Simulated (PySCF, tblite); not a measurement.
Isomers of C7H11O (doublet state). Level: GFN2-xTB in tblite, geometry and Hessian alike; calculated harmonic values, unscaled, isolated species. The method is semi-empirical: single wavenumbers can be off by several per cent or more. One conformer each. Open shells enter through the occupations alone, without spin polarisation, and single modes of such species can be off by tens of per cent.

Electronic energies: B3LYP/pcH-1 single points on the GFN2-xTB geometries (PySCF, gas phase).

```json
{"SMILES": "C[C]1CCC=COC1", "electronic energy, lowest = 0 (kcal/mol)": "15.7"}
{"SMILES": "C=C[C@@]1([CH]C)CCO1", "electronic energy, lowest = 0 (kcal/mol)": "39.6"}
{"SMILES": "C[C@H]1[CH]CCCC1=O", "electronic energy, lowest = 0 (kcal/mol)": "0.0"}
{"SMILES": "CO[C@H]1[CH]C=C(C)C1", "electronic energy, lowest = 0 (kcal/mol)": "6.0"}
{"SMILES": "C=C(C)[C@@H]1C[CH]CO1", "electronic energy, lowest = 0 (kcal/mol)": "20.6"}
```

Q: How do GFN2-xTB zero-point energies change the relative energies?

A: 
| SMILES | ZPE (kcal/mol) | of it from modes above 1550 cm⁻¹ | electronic (kcal/mol) | with ZPE, lowest = 0 (kcal/mol) | lowest mode (cm⁻¹) | rings |
| --- | --- | --- | --- | --- | --- | --- |
| C[C@H]1[CH]CCCC1=O | 101.5 | 49.7 | 0.0 | 0.0 | 101 | 1 |
| CO[C@H]1[CH]C=C(C)C1 | 99.9 | 46.8 | 6.0 | 4.3 | 57 | 1 |
| C[C]1CCC=COC1 | 100.9 | 49.0 | 15.7 | 15.0 | 41 | 1 |
| C=C(C)[C@@H]1C[CH]CO1 | 99.0 | 49.2 | 20.6 | 18.0 | 53 | 1 |
| C=C[C@@]1([CH]C)CCO1 | 98.7 | 49.9 | 39.6 | 36.8 | 55 | 1 |

The zero-point energies span 2.8 kcal/mol, from `C=C[C@@]1([CH]C)CCO1` to `C[C@H]1[CH]CCCC1=O`. The order is unchanged.

Q: And how do the electronic energies of GFN2-xTB itself compare?

A: `C[C@H]1[CH]CCCC1=O` 0.0; `CO[C@H]1[CH]C=C(C)C1` 4.5; `C[C]1CCC=COC1` 16.0; `C=C(C)[C@@H]1C[CH]CO1` 24.4; `C=C[C@@]1([CH]C)CCO1` 41.9 kcal/mol, lowest = 0. Against the energies above, taken from the same isomer `C[C@H]1[CH]CCCC1=O`, the largest difference is 3.8 kcal/mol.

Q: What do entropy and thermal enthalpy add at 298.15 K and 1 bar (rigid rotor, harmonic oscillator, one conformer each)?

A: 
| SMILES | point group | symmetry number | S (cal/(mol K)) | H − H(0) (kcal/mol) | ZPE + H − H(0) − TS (kcal/mol) |
| --- | --- | --- | --- | --- | --- |
| C[C@H]1[CH]CCCC1=O | C1 | 1 | 88.6 | 5.76 | 80.9 |
| CO[C@H]1[CH]C=C(C)C1 | C1 | 1 | 93.9 | 6.23 | 78.1 |
| C[C]1CCC=COC1 | C1 | 1 | 91.9 | 5.91 | 79.4 |
| C=C(C)[C@@H]1C[CH]CO1 | C1 | 1 | 94.6 | 6.31 | 77.1 |
| C=C[C@@]1([CH]C)CCO1 | C1 | 1 | 96.3 | 6.56 | 76.6 |

S holds R ln(2S + 1) for the spin.

Wall-clock times with 19 atoms in the input: PySCF (5 runs), 73 s to 1.8 min each. They ran on one thread of Arm Neoverse V1 or Arm Neoverse V2. The hosts were shared with other jobs.
